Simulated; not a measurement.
Relaxation of Al(Me)2(OSiH3) (intended: SMILES [CH3][Al]([CH3])[O][SiH3]; torsions set: C2-Al1-C6-H7 = 180 deg, C6-Al1-C2-H3 = -60 deg). Method: B3LYP (VWN5)/def2-TZVP, restricted.

Input:
```yaml
crystal:
  periodic: [false, false, false]
  atoms:
    - { symbol: Al, position_ang: [0.1079, 0.4955, 0.2836] }
    - { symbol: C, position_ang: [1.6259, 1.6519, -0.2894] }
    - { symbol: H, position_ang: [1.3003, 2.6634, -0.5539] }
    - { symbol: H, position_ang: [2.1364, 1.2444, -1.1647] }
    - { symbol: H, position_ang: [2.3729, 1.7701, 0.5014] }
    - { symbol: C, position_ang: [-1.1344, 0.7867, 1.8148] }
    - { symbol: H, position_ang: [-1.8697, -0.0215, 1.8795] }
    - { symbol: H, position_ang: [-1.6939, 1.7216, 1.7312] }
    - { symbol: H, position_ang: [-0.6123, 0.8321, 2.7732] }
    - { symbol: O, position_ang: [-0.1693, -0.9037, -0.62] }
    - { symbol: Si, position_ang: [-0.458, -2.2829, -1.4282] }
    - { symbol: H, position_ang: [-1.6735, -2.8759, -0.8633] }
    - { symbol: H, position_ang: [0.7061, -3.1491, -1.2275] }
    - { symbol: H, position_ang: [-0.6383, -1.9323, -2.8371] }
basis:
  gaussian: { orbitals: def2-TZVP }
hamiltonian:
  xc: b3lyp5
magnetization:
  spin_polarized: false
relax:
  f_tol: 0.004
  max_steps: 150
  escape_saddle: false
```

Output:

```
[...]
integrals: 0.16 GiB planned
1427 factors; their error is unknown
mean field: 1.35 GiB planned
mean field evaluation 1: about -18724.6617 eV, gradient 9.8e1 eV
mean field evaluation 2: about -18697.4956 eV, gradient 1.4e2 eV
mean field evaluation 4: about -18743.4099 eV, gradient 8.2e0 eV
mean field evaluation 8: about -18743.5598 eV, gradient 5.5e-2 eV
mean field evaluation 16: about -18743.5870 eV, gradient 3.4e-5 eV
mean field -18743.58697140 eV, -688.8141163393 hartree, gradient 3.4e-5 eV, S^2 0.000000; 0 other end points of the search recorded, 0 dependent functions left out
the calculation of the forces begins
reference -18743.58730656 eV, -688.8141286563 hartree; 28, 28 occupied and 193, 193 virtual orbitals, 1427 factors
relax step   1: F+E_penalty+E_count = -18743.58697140 eV  Δ(F+E_penalty+E_count) = +0.000e0 eV  max|allowed force component| = 7.090e-1 eV/Å  Δτ_max = 0.0000 Å  (28 SCF iters, accepted)
these checks for a lower state are left out or cut short: starts, cluster_reference, orbital_swaps, neighbouring_geometries, increment
integrals: 0.16 GiB planned
1427 factors; their error is unknown
mean field: 1.35 GiB planned
mean field -18743.66009540 eV, -688.8168035969 hartree, gradient 8.1e-6 eV, S^2 0.000000; 0 other end points of the search recorded, 0 dependent functions left out
the calculation of the forces begins
reference -18743.66042872 eV, -688.8168158461 hartree; 28, 28 occupied and 193, 193 virtual orbitals, 1427 factors
relax step   2: F+E_penalty+E_count = -18743.66009540 eV  Δ(F+E_penalty+E_count) = -7.312e-2 eV  max|allowed force component| = 2.835e-1 eV/Å  Δτ_max = 0.0860 Å  (31 SCF iters, accepted)
these checks for a lower state are left out or cut short: starts, cluster_reference, orbital_swaps, neighbouring_geometries, increment
integrals: 0.16 GiB planned
1427 factors; their error is unknown
mean field: 1.36 GiB planned
mean field -18743.66684815 eV, -688.8170517557 hartree, gradient 7.1e-6 eV, S^2 0.000000; 0 other end points of the search recorded, 0 dependent functions left out
the calculation of the forces begins
reference -18743.66718042 eV, -688.8170639665 hartree; 28, 28 occupied and 193, 193 virtual orbitals, 1427 factors
relax step   3: F+E_penalty+E_count = -18743.66684815 eV  Δ(F+E_penalty+E_count) = -6.753e-3 eV  max|allowed force component| = 1.622e-1 eV/Å  Δτ_max = 0.0394 Å  (31 SCF iters, accepted)
these checks for a lower state are left out or cut short: starts, cluster_reference, orbital_swaps, neighbouring_geometries, increment
integrals: 0.16 GiB planned
1427 factors; their error is unknown
mean field: 1.36 GiB planned
mean field evaluation 32: about -18743.6365 eV, gradient 1.1e0 eV
mean field -18743.66792412 eV, -688.8170912969 hartree, gradient 7.5e-6 eV, S^2 0.000000; 0 other end points of the search recorded, 0 dependent functions left out
the calculation of the forces begins
reference -18743.66825616 eV, -688.8171034992 hartree; 28, 28 occupied and 193, 193 virtual orbitals, 1427 factors
relax step   4: F+E_penalty+E_count = -18743.66792412 eV  Δ(F+E_penalty+E_count) = -1.076e-3 eV  max|allowed force component| = 3.602e-2 eV/Å  Δτ_max = 0.0218 Å  (31 SCF iters, accepted)
these checks for a lower state are left out or cut short: starts, cluster_reference, orbital_swaps, neighbouring_geometries, increment
integrals: 0.16 GiB planned
1427 factors; their error is unknown
mean field: 1.35 GiB planned
mean field -18743.66795184 eV, -688.8170923156 hartree, gradient 7.0e-6 eV, S^2 0.000000; 0 other end points of the search recorded, 0 dependent functions left out
the calculation of the forces begins
reference -18743.66828371 eV, -688.8171045116 hartree; 28, 28 occupied and 193, 193 virtual orbitals, 1427 factors
relax step   5: F+E_penalty+E_count = -18743.66795184 eV  Δ(F+E_penalty+E_count) = -2.772e-5 eV  max|allowed force component| = 5.401e-2 eV/Å  Δτ_max = 0.0209 Å  (31 SCF iters, accepted)
these checks for a lower state are left out or cut short: starts, cluster_reference, orbital_swaps, neighbouring_geometries, increment
integrals: 0.16 GiB planned
1427 factors; their error is unknown
mean field: 1.36 GiB planned
mean field -18743.66821760 eV, -688.8171020822 hartree, gradient 8.1e-6 eV, S^2 0.000000; 0 other end points of the search recorded, 0 dependent functions left out
the calculation of the forces begins
reference -18743.66854960 eV, -688.8171142828 hartree; 28, 28 occupied and 193, 193 virtual orbitals, 1427 factors
relax step   6: F+E_penalty+E_count = -18743.66821760 eV  Δ(F+E_penalty+E_count) = -2.658e-4 eV  max|allowed force component| = 1.914e-3 eV/Å  Δτ_max = 0.0092 Å  (33 SCF iters, accepted)
integrals: 0.16 GiB planned
1427 factors; their error is unknown
mean field: 1.36 GiB planned
mean field evaluation 64: about -18743.6682 eV, gradient 4.4e-2 eV
mean field -18743.66821760 eV, -688.8171020822 hartree, gradient 2.3e-5 eV, S^2 0.000000; 1 other end points of the search recorded, 0 dependent functions left out
the calculation of the forces begins
reference -18743.66854960 eV, -688.8171142828 hartree; 28, 28 occupied and 193, 193 virtual orbitals, 1427 factors
Total energy: -18743.66854960 eV, -688.8171142828 hartree
Atom 0 at     0.104405     0.476282     0.284346 Å, force     0.000786    -0.001498    -0.001746 eV/Å
Atom 1 at     1.571292     1.659192    -0.233757 Å, force     0.000561     0.001244     0.000587 eV/Å
Atom 2 at     1.205618     2.665390    -0.463388 Å, force    -0.000669    -0.000238     0.000772 eV/Å
Atom 3 at     2.115645     1.294762    -1.107298 Å, force    -0.000390    -0.000196    -0.000020 eV/Å
Atom 4 at     2.290775     1.774566     0.583631 Å, force     0.000319     0.000758     0.000109 eV/Å
Atom 5 at    -1.081843     0.835061     1.796005 Å, force     0.000000     0.000127     0.000014 eV/Å
Atom 6 at    -1.846930     0.066382     1.922668 Å, force     0.000238    -0.000272    -0.000776 eV/Å
Atom 7 at    -1.590920     1.797347     1.678772 Å, force     0.000499     0.000205    -0.000570 eV/Å
Atom 8 at    -0.516628     0.900439     2.731625 Å, force    -0.000166     0.000196     0.000700 eV/Å
Atom 9 at    -0.146844    -0.935888    -0.624999 Å, force     0.000146    -0.001236     0.001681 eV/Å
Atom 10 at    -0.453429    -2.304483    -1.444277 Å, force    -0.000800     0.001914    -0.001902 eV/Å
Atom 11 at    -1.681740    -2.964298    -0.932515 Å, force    -0.000372    -0.000454     0.000762 eV/Å
Atom 12 at     0.679436    -3.253867    -1.304798 Å, force    -0.000001     0.000195     0.000592 eV/Å
Atom 13 at    -0.648737    -2.010586    -2.886414 Å, force    -0.000152    -0.000746    -0.000204 eV/Å
Dipole moment:     0.035341     0.204578     0.132640 e Å
```

Vibrations at the relaxed geometry, end of the output:

```
Atom 6 at    -1.846930     0.066382     1.922668 Å, force     0.000236    -0.000278    -0.000777 eV/Å
Atom 7 at    -1.590920     1.797347     1.678773 Å, force     0.000495     0.000207    -0.000571 eV/Å
Atom 8 at    -0.516628     0.900439     2.731625 Å, force    -0.000167     0.000192     0.000703 eV/Å
Atom 9 at    -0.146844    -0.935888    -0.624999 Å, force     0.000141    -0.001245     0.001680 eV/Å
Atom 10 at    -0.453429    -2.304483    -1.444277 Å, force    -0.000808     0.001905    -0.001900 eV/Å
Atom 11 at    -1.681740    -2.964298    -0.932515 Å, force    -0.000368    -0.000449     0.000761 eV/Å
Atom 12 at     0.679436    -3.253867    -1.304798 Å, force     0.000000     0.000195     0.000592 eV/Å
Atom 13 at    -0.648737    -2.010586    -2.886414 Å, force    -0.000148    -0.000742    -0.000203 eV/Å
Dipole moment:     0.035340     0.204579     0.132641 e Å
Vibrations: -35.94 -16.86 11.94 30.71 79.40 157.75 209.85 219.92 456.59 589.01 615.08 617.91 699.54 715.92 739.37 743.57 758.71 966.45 970.08 1004.85 1121.76 1235.62 1236.75 1448.60 1448.79 1454.25 1460.33 2203.00 2206.38 2214.18 3010.70 3013.06 3066.27 3067.60 3096.43 3096.79 cm⁻¹, zero-point energy 2.725618 eV
```

Outcome: the intended bonds are there; probably a shallow saddle point (36i cm⁻¹, 17i cm⁻¹; another run reaches a lower structure with the same bonds). Bonds are judged by distance (1.2 times the sum of covalent radii, 1.32 for bridging hydrogen, 1.5 where pieces are held stiffly; atoms across a flat four-ring of two O, N, S or halogen bridges, and doubly bridged s-block atoms, are not joined).
